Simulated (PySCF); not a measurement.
Cl$_{2}$Te, triplet, at a GFN2-xTB geometry (a higher spin typed on purpose: for a closed-shell molecule this is an excited state) (all electrons, no relativity).

The PySCF input:
```python
from pyscf import gto, scf, dft

mol = gto.Mole()
mol.atom = '''
    Te   -0.06824556   -0.05189516    0.73922318
    Cl    1.14915592    1.35509134   -1.20072069
    Cl   -0.94040481   -1.19635319   -1.06043255
'''
mol.basis = 'sto-3g'
mol.spin = 2
mol.verbose = 4
mol.build()

mf = dft.UKS(mol)
mf.xc = 'blyp'
mf.kernel()
mf.analyze()
```

Task: What does this run give for the <S^2>, total energy, dipole moment, number of basis functions, nuclear repulsion energy?

Result: 
```json
{
 "<S^2>": "2.001",
 "total_energy": "-7459.351669 Ha",
 "dipole_moment": "2.74 D",
 "number_of_basis_functions": "45",
 "nuclear_repulsion_energy": "423.3840 Eh"
}
```

These values belong to the state on which the SCF converged, which isn't shown to be the lowest.
